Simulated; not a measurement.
Reactions of `B[SiH](C)C`.

Computed with an electronic-structure code on PBE0-D4/def2-TZVP structures; ΔE is electronic, products minus reactants. CCSD(T)/CBS adds triple-zeta CCSD(T) − MP2 to the extrapolated MP2 energy (def2 sets, frozen cores). This one scheme is used for every species. Functionals use def2-TZVPP. Triplets are unrestricted, without spin–orbit coupling. Each species was taken in one conformer, which may not be the lowest.

```json
{"reaction": "`B[SiH](C)C` + H₂O → `BO` + `C[SiH2]C`", "HF/CBS(def2) (eV)": "-1.92", "PBE0-D4 (eV)": "-1.73", "CCSD(T)/CBS(def2) (eV)": "-1.75"}
{"reaction": "`B[SiH](C)C` + `[CH2]1C[SiH2][AlH]1` → `[CH3][Al]1[CH2]C[SiH2]1` + `B[SiH2]C`", "HF/CBS(def2) (eV)": "-0.06", "PBE0-D4 (eV)": "-0.08", "CCSD(T)/CBS(def2) (eV)": "-0.08"}
{"reaction": "`B[SiH](C)C` + `NC(F)S` → `BNC(F)S` + `C[SiH2]C`", "HF/CBS(def2) (eV)": "-1.69", "PBE0-D4 (eV)": "-1.68", "CCSD(T)/CBS(def2) (eV)": "-1.73"}
{"reaction": "`B[SiH](C)C` → `BCC[SiH3]`", "HF/CBS(def2) (eV)": "0.27", "PBE0-D4 (eV)": "0.31", "CCSD(T)/CBS(def2) (eV)": "0.27"}
{"reaction": "`B[SiH](C)C` + H₂ → `C[SiH2]C` + BH₃", "HF/CBS(def2) (eV)": "-0.75", "PBE0-D4 (eV)": "-0.37", "CCSD(T)/CBS(def2) (eV)": "-0.43"}
{"reaction": "`B[SiH](C)C` + SiH₄ → `B[SiH](C)[SiH3]` + CH₄", "HF/CBS(def2) (eV)": "-0.01", "PBE0-D4 (eV)": "-0.30", "CCSD(T)/CBS(def2) (eV)": "-0.18"}
{"reaction": "`B[SiH](C)C` + `[SiH3]N[SiH3]` → `BN([SiH3])[SiH3]` + `C[SiH2]C`", "HF/CBS(def2) (eV)": "-1.58", "PBE0-D4 (eV)": "-1.56", "CCSD(T)/CBS(def2) (eV)": "-1.61"}
{"reaction": "`B[SiH](C)C` + H₂S → `B[SiH](C)S` + CH₄", "HF/CBS(def2) (eV)": "-0.74", "PBE0-D4 (eV)": "-0.76", "CCSD(T)/CBS(def2) (eV)": "-0.74"}
{"reaction": "`B[SiH](C)C` + `C#CB(Cl)Cl` → `B[SiH](C)C#C` + `CB(Cl)Cl`", "HF/CBS(def2) (eV)": "-0.22", "PBE0-D4 (eV)": "-0.10", "CCSD(T)/CBS(def2) (eV)": "-0.15"}
{"reaction": "`B[SiH](C)C` → `B[SiH2]C` + `[CH2]` (triplet)", "HF/CBS(def2) (eV)": "3.34", "PBE0-D4 (eV)": "4.90", "CCSD(T)/CBS(def2) (eV)": "4.92"}
```

Largest T1 diagnostic: 0.014, for `BO`.

Wall-clock times of runs on species here (2 to 14 atoms): PBE0-D4/def2-TZVPP single point (23 runs), 0.05 to 8.5 s each on 2 to 4 threads; PBE0-D4/def2-TZVP relaxation (23 runs), 0.15 s to 1.8 min each on 2 to 4 threads; CCSD(T)/def2-TZVPP single point (23 runs), 0.1 s to 13 min each on 2 to 4 threads, plus one NVIDIA H100 GPU for one of the runs; PBE0-D4/def2-TZVP vibrational analysis (18 runs), 0.15 s to 5.8 min each on 2 to 4 threads. They ran on various AMD EPYC, Arm Neoverse and Intel Xeon processors (where recorded). Some hosts and some GPUs were shared, and the program was a development build.
